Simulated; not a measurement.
A set of 12 reactions (ligand exchange), with CCSD(T)/CBS values in kJ/mol:

```json
{"reaction": "`CO[SiH2][GeH3]` + `[SH][GeH3]` → `[GeH3][S][GeH3]` + `CO[SiH3]`", "ΔE": "-39.0"}
{"reaction": "`O[SiH](Cl)C#C[SiH](Cl)Cl` + `[SH][GeH2][Cl]` → `O[SiH](Cl)[S][GeH2][Cl]` + `C#C[SiH](Cl)Cl`", "ΔE": "-34.8"}
{"reaction": "`NB[SiH2]Cl` + `CCS` → `CCS[SiH2]Cl` + `BN`", "ΔE": "-80.1"}
{"reaction": "`C[SiH2][SbH][SH]` + `[SH][GaH2]` → `C[SiH2][S][GaH2]` + `[SH][SbH2]`", "ΔE": "-29.1"}
{"reaction": "`CC(F)[SiH2]N` + CH₃NH₂ → `CN[SiH2]N` + `CCF`", "ΔE": "-84.6"}
{"reaction": "`F[SiH2]C[SiH2]F` + `CC(=O)O` → `CC(=O)O[SiH2]F` + `C[SiH2]F`", "ΔE": "-88.9"}
{"reaction": "`F[Si](Cl)(Cl)[GeH3]` + `NB(O)F` → `OB(F)[NH][GeH3]` + `F[SiH](Cl)Cl`", "ΔE": "-1.7"}
{"reaction": "`[CH3][SnH2][Cl]` + `CCO` → `CC[O][SnH2][CH3]` + HCl", "ΔE": "73.6"}
{"reaction": "`C[SiH](N)[TeH]` + H₂S → `C[SiH](N)S` + H₂Te", "ΔE": "1.1"}
{"reaction": "`C/N=C\\[Se][AlH2]` + `CC(=N)O` → `C/C(O)=[N]\\[AlH2]` + `C/N=C/[SeH]`", "ΔE": "34.4"}
{"reaction": "`N[SiH2][NH][InH2]` + `N[Si](O)(F)F` → `N[SiH2]O[Si](N)(F)F` + `[NH2][InH2]`", "ΔE": "-26.9"}
{"reaction": "`O/C=N/[SiH3]` + `OBS` → `OBS[SiH3]` + `N=CO`", "ΔE": "-4.3"}
```

Computed with an electronic-structure code on PBE0-D4/def2-TZVP structures; ΔE is electronic, products minus reactants. CBS: MP2 limit from def2 TZ/QZ plus the TZ coupled-cluster correction, frozen cores. This one scheme is used for every species. Double bonds are as drawn, so ΔE can hold a change between cis and trans. DFT in def2-TZVPP. B3LYP here is the variant with VWN-RPA as its local correlation; programs differ in this. Elements past krypton have def2 core potentials. For Ga, Ge, In, Sb, Se, Sn, Te outer-core shells are correlated without core-valence functions, which leaves a few kJ/mol of doubt a bond. Scalar relativity is left out up to krypton. Each species was taken in one conformer, which may not be the lowest. Close contacts that the SMILES don't draw, and that count in the energies: In···N 2.39 Å in `N[SiH2][NH][InH2]`.

Q: Give the mean, mean absolute and largest difference (level minus CCSD(T)/CBS, kJ/mol) for: PBE-D4, r2SCAN-D4, PBE0-D4, B3LYP-D4, ωB97M-V, B2PLYP, PBE, r2SCAN, PBE0, B3LYP, MP2/def2-TZVPP, CCSD(T)/def2-TZVPP, HF/def2-QZVPP, MP2/CBS(def2). (Best estimate.)

A: The calculation gave: 
```json
{"level": "PBE-D4", "mean": "4.1", "mean absolute": "6.8", "largest": "19.6"}
{"level": "r2SCAN-D4", "mean": "0.4", "mean absolute": "3.6", "largest": "8.6"}
{"level": "PBE0-D4", "mean": "3.0", "mean absolute": "5.2", "largest": "13.8"}
{"level": "B3LYP-D4", "mean": "-1.0", "mean absolute": "4.7", "largest": "-19.0"}
{"level": "ωB97M-V", "mean": "-1.0", "mean absolute": "3.4", "largest": "-8.1"}
{"level": "B2PLYP", "mean": "-1.5", "mean absolute": "5.2", "largest": "-13.3"}
{"level": "PBE", "mean": "4.9", "mean absolute": "8.3", "largest": "18.0"}
{"level": "r2SCAN", "mean": "0.6", "mean absolute": "4.0", "largest": "8.2"}
{"level": "PBE0", "mean": "3.6", "mean absolute": "6.2", "largest": "12.9"}
{"level": "B3LYP", "mean": "0.2", "mean absolute": "7.9", "largest": "-20.1"}
{"level": "MP2/def2-TZVPP", "mean": "-2.8", "mean absolute": "3.6", "largest": "-8.4"}
{"level": "CCSD(T)/def2-TZVPP", "mean": "-1.0", "mean absolute": "3.0", "largest": "-5.7"}
{"level": "HF/def2-QZVPP", "mean": "-4.9", "mean absolute": "14.4", "largest": "-25.6"}
{"level": "MP2/CBS(def2)", "mean": "-1.9", "mean absolute": "3.4", "largest": "-11.1"}
```

The largest T1 diagnostic in the set is 0.016, for `[NH2][InH2]` (customary mark 0.02).

CCSD(T)/CBS is a level of theory with its own doubt, and the functionals carry their triple-zeta basis error, so these figures describe this set and don't rank the functionals.

Wall-clock times of runs on species here (2 to 15 atoms): PBE-D4/def2-TZVPP single point (48 runs), 0.2 to 16 s each on 2 to 4 threads, plus one NVIDIA H100 GPU for 4 of the runs; B3LYP-D4/def2-TZVPP single point (48 runs), 0.25 to 24 s each on 2 to 4 threads, plus one NVIDIA H100 GPU for 4 of the runs; B97M-V/def2-TZVPP single point (37 runs), 0.55 to 23 s each on 2 to 4 threads, plus one NVIDIA H100 GPU for one of the runs; wB97M-V/def2-TZVPP single point (48 runs), 0.7 to 27 s each on 2 to 4 threads, plus one NVIDIA H100 GPU for 4 of the runs; PBE0-D4/def2-TZVP relaxation (48 runs), 0.6 to 63 s each on 2 to 4 threads, plus one NVIDIA H100 GPU for 5 of the runs; PBE0-D4/def2-TZVP vibrational analysis (37 runs), 1.5 s to 4.9 min each on 2 to 4 threads, plus one NVIDIA H100 GPU for 2 of the runs. They ran on various AMD EPYC, Arm Neoverse and Intel Xeon processors (where recorded). Some hosts and some GPUs were shared, so the times are rough. The program was a development build.
